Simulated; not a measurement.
`[SiH3]C1(Cl)[SiH2][SiH2]1` + `FCS` → `FCS[SiH3]` + `ClC1[SiH2][SiH2]1`  (ligand exchange at the Si–C bond)

Gas-phase electronic energies from the program, PBE0-D4/def2-TZVP geometries. CBS: MP2 limit from def2 TZ/QZ plus the TZ coupled-cluster correction, frozen cores. DFT in def2-TZVPP. One conformer a species, not always the lowest. Close contacts that the SMILES don't draw, and that count in the energies: H···Si 1.61 Å in `[SiH3]C1(Cl)[SiH2][SiH2]1`; H···Si 1.61 Å in `ClC1[SiH2][SiH2]1`.

```
       level  ΔE (eV)
   r2SCAN-D4    -0.40
HF/CBS(def2)    -0.46
```

Question: What does CCSD(T)/CBS give? (An estimate is asked.)

Answer: The calculation gave: -0.34 eV. The listed levels differ from it by -0.06, -0.12 eV.

Largest T1 diagnostic among the species: 0.015.

In def2-TZVPP, CCSD(T) changes the Hartree–Fock value by +0.14 eV (the triples alone add +0.02 eV) and MP2 changes it by +0.15 eV. The D4 term adds +0.10 eV with B3LYP and +0.05 eV with PBE0; it sums over pairs of atoms, weighted by their polarisabilities, and B3LYP, whose exchange is more repulsive, gets the larger term.

B3LYP here is the variant with VWN-RPA as its local correlation; programs differ in this.

CCSD(T)/CBS has its own doubt, a few kJ/mol and more with outer-core shells, so smaller differences from it don't rank the levels.

Wall times of runs on species here (6 to 12 atoms): PBE0-D4/def2-TZVPP single point (4 runs), 1.4 to 5 s each on 2 to 4 threads; PBE0-D4/def2-TZVP vibrational analysis (3 runs), 38 s to 2.9 min each on 2 threads. They ran on Arm Neoverse V1 or Arm Neoverse V2. The hosts were shared, so the times are rough. The program was a development build.
